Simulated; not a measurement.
All values below come from an electronic-structure code with BLYP/cc-pVTZ // PBE0-D3(BJ)/def2-TZVP.

Input:
```yaml
crystal:
  periodic: [false, false, false]
  atoms:
    - { symbol: C, position_ang: [-0.421126, 0.007078, -0.01349] }
    - { symbol: N, position_ang: [0.914831, 0.252002, -0.067808] }
    - { symbol: H, position_ang: [-0.981342, 0.896147, -0.353877] }
    - { symbol: H, position_ang: [-0.668714, -0.845882, -0.676541] }
    - { symbol: H, position_ang: [-0.714006, -0.220706, 1.030914] }
    - { symbol: H, position_ang: [1.870358, -0.088638, 0.080804] }
basis:
  gaussian: { orbitals: cc-pVTZ }
hamiltonian:
  xc: blyp
total_charge: 1
magnetization:
  spin_polarized: true
  initial_magnetization: 2
```

Output:

```
Functional definition: BLYP
579 factors; their error is unknown
mean field evaluation 1: about -2569.3228 eV, gradient 5.1e1 eV
mean field evaluation 2: about -2560.0356 eV, gradient 6.5e1 eV
mean field evaluation 4: about -2580.2090 eV, gradient 9.2e0 eV
mean field evaluation 8: about -2580.5872 eV, gradient 3.3e-2 eV
mean field evaluation 16: about -2580.5745 eV, gradient 1.8e-5 eV
mean field -2580.57448060 eV, -94.8343629859 hartree, gradient 1.8e-5 eV, S^2 2.006541; 0 other end points of the search recorded, 0 dependent functions left out
reference -2580.57471400 eV, -94.8343715631 hartree; 9, 7 occupied and 107, 109 virtual orbitals, 579 factors
Total energy: -2580.57471400 eV, -94.8343715631 hartree
```
